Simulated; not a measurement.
Values are calculated unless marked as measured or tabulated.
All-electron atom: U83+ in [He] 2s2 2p5. Level of theory: non-relativistic Kohn-Sham, TPSS, spin-polarised, spherical densities, point nucleus; open shells are filled with parallel spins first (spin-orbit coupling, left out, can overturn this in heavy ions); meta-GGA in the generalised Kohn-Sham scheme; relativity is left out, which matters for an element this heavy (a radial shooting solver on a logarithmic mesh with Libxc functionals).

Unscreened Slater integrals over Kohn-Sham orbitals (eV). They are taken over the spin-up orbitals.

integral,value
"F0(2p,2p)",435.72
"F2(2p,2p)",209.92
"F0(2p,2s)",391.33
"G1(2p,2s)",215.56
"F0(2p,1s)",585.33
"G1(2p,1s)",117.65
"F0(2s,2s)",364.25
"F0(2s,1s)",508.84
"G0(2s,1s)",51.742
"F0(1s,1s)",1554.9

Derived for the open shells (J is the average intra-shell exchange parameter used in DFT+U). 2p: J = F2/5 = 41.98 eV.

The run behind this took 0.05 s on one thread (processor not recorded).
